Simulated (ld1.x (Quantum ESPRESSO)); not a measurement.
# Before and after: TM potential for Po (Z = 84)

| Item | Value |
| --- | --- |
| Element | polonium (Po) |
| Generator | ld1.x (Quantum ESPRESSO) 7.5 |
| Type | norm-conserving Troullier–Martins (Kleinman–Bylander form) |
| Functional | LDA (PZ) |
| Relativity | non-relativistic |
| Frozen core | [Xe] 4f14 5d10 |
| Valence charge | 6 |
| Reference configuration | 6s1.75 6p4.25 |
| Partial waves | 6p (bound): rc 2.20 bohr; 6s (bound): rc 1.90 bohr |
| Local potential | the s channel |
| Core correction | none |

Change: wave 6s (bound): rc 1.90 bohr becomes 6s (bound): rc 1.46 bohr.

Cutoffs: the cutoffs (Ry, on a coarse ladder) from which the occupation-weighted sum of valence levels, in a spherical-Bessel basis at the reference potential, stays within 10 and 1 mRy of its value at 400 Ry; they do not see the model core or the augmentation charge, which bear on the density cutoff. Errors are all-electron minus pseudo energies relative to the spin-unpolarised reference configuration.

**Question.** What does the change do?

**Answer.** The potential gets harder (21 Ry and 45 Ry → 100 Ry and 180 Ry); a bound ghost appears in p, s, which as a rule spoils a file; of the 9 tests that both files solve, the error grows in 7 and shrinks in 0 by more than 15 % and 0.3 meV (median size 29.5 → 83.4 meV); the range in which the s phases agree narrows (upper end 2.8 → -0.6). A smaller radius makes the pseudo-wave follow the all-electron one further in, where it bends more sharply, so more plane waves are needed. That the errors move this way runs against the usual rule that smaller radii transfer better.

| quantity | base | changed |
| --- | --- | --- |
| cutoff, loose | 21 Ry | 100 Ry |
| cutoff, tight | 45 Ry | 180 Ry |
| loose cutoff by channel (10 mRy a level) | p 10 Ry, s 18 Ry | p 10 Ry, s 100 Ry |
| bound ghosts | none | p, s (extra level of the local part) |
| error for 6s2 6p4, meV [ΔE -1.88 eV] | +0.3 | +0.6 |
| error for 6s2 6p3, meV [ΔE 7.61 eV] | +4.8 | +12 |
| error for 6s2 6p2, meV [ΔE 24.78 eV] | +30 | +83 |
| error for 6s2 6p0, meV [ΔE 84.74 eV] | +277 | +802 |
| error for 6s2 6p3.5, meV [ΔE 1.96 eV] | +1.2 | +2.7 |
| error for 6s2 6p1, meV [ΔE 50.31 eV] | +101 | +295 |
| error for 6s2 6p4.3, meV [ΔE -3.36 eV] | +0.7 | +1.2 |
| error for 6s1.75 6p4.25 (spin-polarised), meV [ΔE -0.44 eV] | +105 | +106 |
| error for 6s2 6p4 (spin-polarised), meV [ΔE -2.31 eV] | +84 | +102 |
| s: phases at 2.40 bohr within 0.05 rad from the reference energy up to (Ry; the scan ends near 5) | 2.8 | -0.6 |
| p: phases at 2.40 bohr within 0.05 rad from the reference energy up to (Ry; the scan ends near 5) | 4.3 | to the end of the scan |

 A true bound ghost makes a file unfit for plane-wave use even where its test errors are small: the radial tests pick states by their node count and pass the ghost by.

The phases are scanned on a grid, which can step over a narrow ghost, so a range of agreement may be shorter than given.

Of two timed runs behind this, the shorter took 1.8 s of wall time and the longer 2.3 s, on one thread (processor not recorded).
